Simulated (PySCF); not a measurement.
- geometry from GFN2-xTB
- shieldings: GIAO PBE0/pcSseg-1
- code: PySCF 2.14.0 with density-fitted response routines
- gas phase, one conformer, fast rotation and ring inversion assumed for equivalent nuclei, non-relativistic

Referencing at the same level of theory: 1H, 13C against TMS. Acid and N–H amide carbonyl carbons lie up to 10 ppm further downfield in solution (hydrogen bonding). Shifts are as computed. Against solution values, carbons near 30 ppm lie about +3 ppm off and those near 130 ppm about +5 ppm. Of 1309 compounds with measured shifts, 239 miss one by over three times the rms of a fit or turn the order of signals round; such compounds aren't used in these exercises. Groups on amide-type nitrogens are kept apart (slow C–N rotation). OH and NH positions are gas-phase values without hydrogen bonding to other molecules.

**Question.** Order these molecules by the shift of their most shielded carbon, lowest δ first.
A. C=C(C)C(F)=C(F)F
B. C#C[Si@@](F)(C#CC)N([SiH3])[SiH3]
C. O=C(O)c1cncn1[SiH3]
D. N#C[C@@]([SiH3])(C=O)C(N)=O
E. C/C(CF)=C(/[SiH3])CF

**Answer.** B (5.6 ppm, propargylic methyl carbon), E (17.4 ppm, allylic methyl carbon), A (21.9 ppm, allylic methyl carbon), D (53.1 ppm, fully substituted sp3 carbon bonded to Si, α to a carbonyl), C (129.1 ppm, substituted aromatic carbon next to a ring nitrogen).

**Question.** Order these molecules by the shift of their most deshielded carbon-bound hydrogen, lowest δ first.
A. O=C(O)c1cncn1[SiH3]
B. C#C[Si@@](F)(C#CC)N([SiH3])[SiH3]
C. C/C(CF)=C(/[SiH3])CF
D. N#C[C@@]([SiH3])(C=O)C(N)=O

**Answer.** B (2.12 ppm, hydrogen on a propargylic methyl carbon), C (5.37 ppm, hydrogen on an allylic sp3 CH2 bonded to F), A (8.13 ppm, hydrogen on an aromatic CH next to a ring nitrogen), D (9.77 ppm, hydrogen on an aldehyde carbonyl carbon).

**Question.** How many 13C and 1H signals does each give (equivalence by symmetry and fast rotation, but not about amide C–N or C=N bonds)? `C/C(CF)=C(/[SiH3])CF`, `O=C(O)c1cncn1[SiH3]`, `C#C[Si@@](F)(C#CC)N([SiH3])[SiH3]`, `N#C[C@@]([SiH3])(C=O)C(N)=O`, `C=C(C)C(F)=C(F)F`

**Answer.** C/C(CF)=C(/[SiH3])CF: 5 C, 4 H; O=C(O)c1cncn1[SiH3]: 4 C, 4 H; C#C[Si@@](F)(C#CC)N([SiH3])[SiH3]: 5 C, 3 H; N#C[C@@]([SiH3])(C=O)C(N)=O: 4 C, 4 H; C=C(C)C(F)=C(F)F: 5 C, 3 H.

Time and hardware: 5 timed runs behind this (PBE0/pcSseg-1 NMR shielding; inputs of 13 to 20 atoms) took 9.7 s to 1.8 min of wall time each (median 30 s), on one thread of various AMD EPYC and Arm Neoverse processors. The hosts were shared with other jobs, which can slow a run.
